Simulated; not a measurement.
Reaction (silylene formation by 1,1-elimination): `[SiH3]CBS` → `CBS` + `[SiH2]`

Isolated molecules relaxed with PBE0-D4/def2-TZVP; ΔE leaves out vibrations. CBS: MP2 limit from def2 TZ/QZ plus the TZ coupled-cluster correction, frozen cores. This one scheme is used for every species. DFT in def2-TZVPP. B3LYP here is the variant with VWN-RPA as its local correlation; programs differ in this. One conformer a species, not always the lowest.

`[SiH3]CBS`:

```xyz
11

Si   -1.433    0.385   -0.180
C     0.219   -0.359   -0.707
B     1.016   -0.769    0.553
S     2.173    0.275    1.417
H    -1.207    1.670    0.532
H    -2.277    0.642   -1.378
H    -2.163   -0.541    0.725
H     0.716    0.398   -1.323
H    -0.025   -1.223   -1.333
H     0.851   -1.829    1.082
H     2.130    1.352    0.611
```

`CBS`:

Z-matrix (Å, degrees):
```
C
B 1 1.558
H 1 1.096 2 109.5
H 1 1.096 2 109.6 3 115.0
H 1 1.092 2 115.2 3 -122.5
S 2 1.782 1 119.7 3 122.5
H 2 1.195 1 121.8 3 -57.5
H 6 1.343 2 98.9 1 -180.0
```

`[SiH2]`:

Cartesian coordinates in Å:
```
Si 0.074 0.582 0.403
H -0.024 -0.912 0.694
H -0.050 0.330 -1.097
```

| level | ΔE (kJ/mol) |
| --- | --- |
| revPBE-D4 | 244.3 |
| r2SCANh-D4 | 264.7 |
| B3LYP | 223.3 |
| r2SCANh | 261.9 |
| CAM-B3LYP | 236.6 |
| LC-ωPBE | 260.0 |
| CCSD/def2-SVP | 222.7 |
| MP2/def2-TZVPP | 260.0 |

(1) What does CCSD(T)/CBS give? (An estimate is asked.)

Largest T1 diagnostic among the species: 0.014.

Answers

(1) The calculation gave: +244.9 kJ/mol. The listed levels differ from it by -0.6, 19.8, -21.6, 17.0, -8.3, 15.1, -22.2, 15.1 kJ/mol.

At CCSD(T), def2-SVP lies −17.8 kJ/mol from the extrapolated value and def2-TZVPP −6.3 kJ/mol. In def2-TZVPP, CCSD(T) changes the Hartree–Fock value by +19.4 kJ/mol (the triples alone add +5.6 kJ/mol) and MP2 changes it by +40.7 kJ/mol.

CCSD(T)/CBS has its own doubt, a few kJ/mol and more with outer-core shells, so smaller differences from it don't rank the levels.

Wall times of runs on species here (3 to 11 atoms): CCSD(T)/def2-SVP single point (3 runs), 0.15 to 4.4 s each; PBE-D4/def2-TZVPP single point (3 runs), 0.3 to 4.2 s each; PBE0-D4/def2-TZVPP single point (3 runs), 0.25 to 4.9 s each; LC-wPBE/def2-TZVPP single point, 4.3 s; PBE0-D4/def2-TZVP relaxation (3 runs), 1.3 to 56 s each; PBE0-D4/def2-TZVP vibrational analysis (3 runs), 0.9 s to 3.5 min each. They ran on 2 threads of Arm Neoverse V1 (where recorded). Some hosts were shared, so the times are rough. The program was a development build.
